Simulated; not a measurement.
# Molecular dynamics of C$_{3}$H$_{8}$BNSi

input.yaml

```yaml
crystal:
  periodic: [false, false, false]
  atoms:
    - { symbol: B, position_ang: [0.013431, -2.361681, 0.122802] }
    - { symbol: C, position_ang: [0.945699, -1.227977, 0.617326] }
    - { symbol: Si, position_ang: [1.095435, 0.083848, -0.746884] }
    - { symbol: "N", position_ang: [-0.533057, 0.788497, -1.107158] }
    - { symbol: C, position_ang: [-1.076866, 1.627845, -0.348519] }
    - { symbol: C, position_ang: [-1.768292, 2.514676, 0.353754] }
    - { symbol: H, position_ang: [-1.140168, -2.33177, 0.339674] }
    - { symbol: H, position_ang: [0.442702, -3.242771, -0.524591] }
    - { symbol: H, position_ang: [0.578431, -0.717774, 1.51883] }
    - { symbol: H, position_ang: [1.975534, -1.571611, 0.797646] }
    - { symbol: H, position_ang: [1.563076, -0.499375, -1.98191] }
    - { symbol: H, position_ang: [2.008263, 1.127235, -0.322788] }
    - { symbol: H, position_ang: [-1.655678, 3.587254, 0.174643] }
    - { symbol: H, position_ang: [-2.461508, 2.194304, 1.136074] }
basis:
  gaussian: { orbitals: STO-3G }
hamiltonian:
  xc: b3lyp
md:
  timestep: 2.0
  n_steps: 40
  ensemble: nvt_nose_hoover
  temperature: 1000.0
  initial_velocities: maxwell_boltzmann
  seed: 55487
scf:
  lower_state_search: "off"
```

Run as:

```bash
$ dft run input.yaml --threads 1 --pin off --max-ram 2048MiB --backend cpu --events-out ev --progress --plain --runs-dir out
```

It starts from a relaxed structure.

Output, in part (step lines, the closing report, with atoms numbered from 0):

```
md step     0: t =     0.00 fs  T =  1000.0 K  F+E_penalty+E_count = -13126.14362958 eV  E_kin = 1.551120 eV  conserved = -13124.59250960 eV  (14 SCF iters)
md step     1: t =     2.00 fs  T =   602.1 K  F+E_penalty+E_count = -13125.20803312 eV  E_kin = 0.933996 eV  conserved = -13124.27407471 eV  (20 SCF iters)
md step     2: t =     4.00 fs  T =   548.8 K  F+E_penalty+E_count = -13125.24012888 eV  E_kin = 0.851240 eV  conserved = -13124.38921129 eV  (19 SCF iters)
md step     3: t =     6.00 fs  T =   471.8 K  F+E_penalty+E_count = -13125.23379013 eV  E_kin = 0.731831 eV  conserved = -13124.50281975 eV  (20 SCF iters)
md step     4: t =     8.00 fs  T =   342.5 K  F+E_penalty+E_count = -13124.62077740 eV  E_kin = 0.531206 eV  conserved = -13124.09112539 eV  (20 SCF iters)
md step     5: t =    10.00 fs  T =   722.1 K  F+E_penalty+E_count = -13125.15456841 eV  E_kin = 1.120044 eV  conserved = -13124.03742205 eV  (20 SCF iters)
md step     6: t =    12.00 fs  T =   498.1 K  F+E_penalty+E_count = -13124.72451113 eV  E_kin = 0.772613 eV  conserved = -13123.95656029 eV  (20 SCF iters)
md step     7: t =    14.00 fs  T =   809.6 K  F+E_penalty+E_count = -13125.26450323 eV  E_kin = 1.255855 eV  conserved = -13124.01559244 eV  (21 SCF iters)
md step     8: t =    16.00 fs  T =   626.2 K  F+E_penalty+E_count = -13125.20142096 eV  E_kin = 0.971375 eV  conserved = -13124.23970015 eV  (20 SCF iters)
md step     9: t =    18.00 fs  T =   570.0 K  F+E_penalty+E_count = -13125.12016630 eV  E_kin = 0.884067 eV  conserved = -13124.24828637 eV  (20 SCF iters)
md step    10: t =    20.00 fs  T =   663.8 K  F+E_penalty+E_count = -13124.97257697 eV  E_kin = 1.029627 eV  conserved = -13123.95808370 eV  (20 SCF iters)
md step    11: t =    22.00 fs  T =   453.9 K  F+E_penalty+E_count = -13124.64556925 eV  E_kin = 0.703980 eV  conserved = -13123.95964286 eV  (21 SCF iters)
md step    12: t =    24.00 fs  T =   747.3 K  F+E_penalty+E_count = -13125.15148733 eV  E_kin = 1.159153 eV  conserved = -13124.01393415 eV  (20 SCF iters)
md step    13: t =    26.00 fs  T =   525.9 K  F+E_penalty+E_count = -13124.88703783 eV  E_kin = 0.815688 eV  conserved = -13124.09694204 eV  (20 SCF iters)
md step    14: t =    28.00 fs  T =   599.0 K  F+E_penalty+E_count = -13125.36848674 eV  E_kin = 0.929071 eV  conserved = -13124.46887449 eV  (20 SCF iters)
md step    15: t =    30.00 fs  T =   529.6 K  F+E_penalty+E_count = -13125.13150754 eV  E_kin = 0.821487 eV  conserved = -13124.34366216 eV  (20 SCF iters)
md step    16: t =    32.00 fs  T =   381.9 K  F+E_penalty+E_count = -13124.84327374 eV  E_kin = 0.592334 eV  conserved = -13124.28823941 eV  (21 SCF iters)
md step    17: t =    34.00 fs  T =   536.9 K  F+E_penalty+E_count = -13125.21561462 eV  E_kin = 0.832813 eV  conserved = -13124.42416566 eV  (21 SCF iters)
md step    18: t =    36.00 fs  T =   526.7 K  F+E_penalty+E_count = -13124.85641444 eV  E_kin = 0.816926 eV  conserved = -13124.08588760 eV  (19 SCF iters)
md step    19: t =    38.00 fs  T =   779.6 K  F+E_penalty+E_count = -13125.25809459 eV  E_kin = 1.209306 eV  conserved = -13124.10177804 eV  (20 SCF iters)
md step    20: t =    40.00 fs  T =   546.9 K  F+E_penalty+E_count = -13124.83682668 eV  E_kin = 0.848255 eV  conserved = -13124.04849758 eV  (20 SCF iters)
md step    21: t =    42.00 fs  T =   663.4 K  F+E_penalty+E_count = -13125.02836749 eV  E_kin = 1.028982 eV  conserved = -13124.06600061 eV  (20 SCF iters)
md step    22: t =    44.00 fs  T =   575.1 K  F+E_penalty+E_count = -13125.05663024 eV  E_kin = 0.892110 eV  conserved = -13124.23828735 eV  (21 SCF iters)
md step    23: t =    46.00 fs  T =   430.3 K  F+E_penalty+E_count = -13124.73621812 eV  E_kin = 0.667403 eV  conserved = -13124.14868269 eV  (21 SCF iters)
md step    24: t =    48.00 fs  T =   656.4 K  F+E_penalty+E_count = -13125.09983745 eV  E_kin = 1.018175 eV  conserved = -13124.16854122 eV  (20 SCF iters)
md step    25: t =    50.00 fs  T =   491.3 K  F+E_penalty+E_count = -13124.69873896 eV  E_kin = 0.762098 eV  conserved = -13124.03121757 eV  (21 SCF iters)
md step    26: t =    52.00 fs  T =   846.4 K  F+E_penalty+E_count = -13125.40425195 eV  E_kin = 1.312896 eV  conserved = -13124.19534594 eV  (20 SCF iters)
md step    27: t =    54.00 fs  T =   643.2 K  F+E_penalty+E_count = -13124.90712935 eV  E_kin = 0.997650 eV  conserved = -13124.02418569 eV  (20 SCF iters)
md step    28: t =    56.00 fs  T =   655.8 K  F+E_penalty+E_count = -13125.09055855 eV  E_kin = 1.017267 eV  conserved = -13124.19765585 eV  (20 SCF iters)
md step    29: t =    58.00 fs  T =   522.3 K  F+E_penalty+E_count = -13124.80220768 eV  E_kin = 0.810173 eV  conserved = -13124.12545132 eV  (20 SCF iters)
md step    30: t =    60.00 fs  T =   449.7 K  F+E_penalty+E_count = -13124.60875253 eV  E_kin = 0.697549 eV  conserved = -13124.05240076 eV  (21 SCF iters)
md step    31: t =    62.00 fs  T =   686.9 K  F+E_penalty+E_count = -13125.14917616 eV  E_kin = 1.065467 eV  conserved = -13124.23441141 eV  (21 SCF iters)
md step    32: t =    64.00 fs  T =   604.1 K  F+E_penalty+E_count = -13124.81380050 eV  E_kin = 0.937069 eV  conserved = -13124.03852221 eV  (20 SCF iters)
md step    33: t =    66.00 fs  T =   921.6 K  F+E_penalty+E_count = -13125.56983058 eV  E_kin = 1.429509 eV  conserved = -13124.31557631 eV  (20 SCF iters)
md step    34: t =    68.00 fs  T =   555.8 K  F+E_penalty+E_count = -13124.79586610 eV  E_kin = 0.862062 eV  conserved = -13124.12224968 eV  (20 SCF iters)
md step    35: t =    70.00 fs  T =   576.2 K  F+E_penalty+E_count = -13124.88544289 eV  E_kin = 0.893695 eV  conserved = -13124.19058560 eV  (20 SCF iters)
md step    36: t =    72.00 fs  T =   600.3 K  F+E_penalty+E_count = -13124.93209740 eV  E_kin = 0.931072 eV  conserved = -13124.21096515 eV  (20 SCF iters)
md step    37: t =    74.00 fs  T =   649.5 K  F+E_penalty+E_count = -13124.86687501 eV  E_kin = 1.007528 eV  conserved = -13124.08137036 eV  (19 SCF iters)
md step    38: t =    76.00 fs  T =   801.8 K  F+E_penalty+E_count = -13125.04363983 eV  E_kin = 1.243726 eV  conserved = -13124.03623662 eV  (20 SCF iters)
md step    39: t =    78.00 fs  T =   547.0 K  F+E_penalty+E_count = -13124.51020544 eV  E_kin = 0.848408 eV  conserved = -13123.91156462 eV  (19 SCF iters)
md step    40: t =    80.00 fs  T =   812.3 K  F+E_penalty+E_count = -13125.06582935 eV  E_kin = 1.259939 eV  conserved = -13124.06946978 eV  (20 SCF iters)
Total energy: -13125.06604574 eV, -482.3372806915 hartree
Atom 0 at    -0.172808    -2.130240     0.348653 Å, force    -1.830907    -0.600800    -0.622850 eV/Å
Atom 1 at     0.674401    -0.885922     0.696185 Å, force     1.040073     0.730492     1.126467 eV/Å
Atom 2 at     1.144325     0.080909    -0.931618 Å, force     1.844902    -2.152849     2.111937 eV/Å
Atom 3 at    -0.315957     0.980918    -1.314125 Å, force    -2.006035     1.568232     0.500025 eV/Å
Atom 4 at    -1.005875     1.439445    -0.337850 Å, force     1.171131    -0.422286    -1.371272 eV/Å
Atom 5 at    -1.735321     1.999579     0.620503 Å, force     3.096443     4.036098    -0.656151 eV/Å
Atom 6 at    -1.384990    -2.110226     0.222452 Å, force     1.135642     0.321944     0.356702 eV/Å
Atom 7 at     0.266867    -3.207095     0.034966 Å, force     0.261797     0.952989     0.349518 eV/Å
Atom 8 at     0.302459    -0.091996     1.465746 Å, force     0.222154    -1.678259    -1.642704 eV/Å
Atom 9 at     1.666335    -1.236729     1.067798 Å, force    -0.354059     0.319746    -0.044154 eV/Å
Atom 10 at     1.539150    -0.968768    -1.913712 Å, force    -0.394974     1.188625     0.216115 eV/Å
Atom 11 at     2.333759     0.862263    -0.451759 Å, force    -0.998438    -0.183704    -0.936357 eV/Å
Atom 12 at    -1.371191     3.131072     0.932037 Å, force    -1.638043    -3.555479    -0.636204 eV/Å
Atom 13 at    -2.429507     1.399780     1.135751 Å, force    -1.549684    -0.524750     1.248927 eV/Å
Dipole moment:     0.390436     0.166488     0.093897 e Å
```

All steps were run. The conserved energy wandered by up to 48.6 meV per atom (net 37.4 meV per atom), which is poor conservation. The mean temperature of the second half is 37 % below the set value. A step of 2 fs is long for free X–H stretches (periods near 10 fs) and can bias their spread and the temperature. A run of 0.08 ps of so small a system gives no equilibrium averages. Limits of this set-up: minimal basis.

The same pairs are bonded in the first frame and the last. Pairs count as bonded within 1.25 times the sum of covalent radii (0.12 Å more for H–H).

Last frame:

```xyz
14
Properties=species:S:1:pos:R:3
B -0.173 -2.130 0.349
C 0.674 -0.886 0.696
Si 1.144 0.081 -0.932
N -0.316 0.981 -1.314
C -1.006 1.439 -0.338
C -1.735 2.000 0.621
H -1.385 -2.110 0.223
H 0.267 -3.207 0.035
H 0.302 -0.092 1.466
H 1.666 -1.237 1.068
H 1.539 -0.969 -1.914
H 2.334 0.862 -0.452
H -1.371 3.131 0.932
H -2.429 1.400 1.136
```

The run took 89 s on 1 thread of Arm Neoverse V2, with other jobs on the host, peak memory 0.095 GiB.
